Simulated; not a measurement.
CH₅BClFOSi, SMILES `FCO[SiH2]BCl` from Hartree–Fock to CCSD(T)

Cartesian coordinates in Å:
```
F 1.460 0.297 1.349
C 1.037 1.419 0.658
O -0.234 1.237 0.187
Si -0.648 -0.036 -0.807
B -0.880 -1.786 0.164
Cl -1.069 -3.220 -0.807
H 1.040 2.257 1.359
H 1.759 1.572 -0.154
H 0.396 -0.173 -1.865
H -1.935 0.365 -1.431
H -0.926 -1.932 1.346
```

The species carries charge 0 and has multiplicity 1. All single points use the PBE0-D4/def2-TZVP geometry. It is one conformer, not always the lowest. Frozen core, restricted reference. CBS rows extrapolate triple and quadruple zeta; past MP2 they add the triple-zeta difference.

| basis | HF (Eh) | MP2 corr. |
| --- | --- | --- |
| def2-TZVPP | -988.38086 | -1.05409 |
| def2-QZVPP | -988.41344 | -1.14359 |

Problem. Estimate the CCSD correlation energy and the (T) correction in each basis where they were run (hartree).

Solution. 
| basis | CCSD corr. | (T) |
| --- | --- | --- |
| def2-TZVPP | -1.10753 | -0.04103 |
| CBS(def2) | -1.26332 | as TZ |

Wall-clock times of runs on this molecule (11 atoms): PBE0-D4/def2-TZVPP single point, 3.8 s; MP2/def2-QZVPP single point, 27 s; CCSD(T)/def2-TZVPP single point, 3.1 min; PBE0-D4/def2-TZVP relaxation, 4.4 min. They ran on 4 threads of Intel Xeon Platinum 8259CL. The hosts were shared with other jobs. The program was a development build.
